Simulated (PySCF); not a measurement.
Removing the step error of a finite difference

System: H4Al2O5, singlet, geometry from GFN2-xTB (such geometries of metal compounds can be far from the true shape), atoms displaced at random by about 0.03 Å a coordinate. Level: HF/STO-3G, gradient (PySCF). Sums are taken with unrounded values, so a last digit can differ.

Central differences of the energy along x of atom 6 gave a gradient component of 0.003311 Eh/bohr at step 0.05 and -0.001487 Eh/bohr at step 0.2 (atomic units).

Q: Extrapolate to zero step.

A: The leading error of a symmetric difference goes as h², so A(h) = A0 + c h². Then c = (-0.001487 - (0.003311))/(0.2² - 0.05²) = -0.128 (atomic units) and A0 = 0.003311 - c × 0.05² = 0.003631 Eh/bohr. The analytic value from the same program and level is 0.003630 Eh/bohr: the smaller step missed it by -0.000319, the extrapolation by 0.000001.
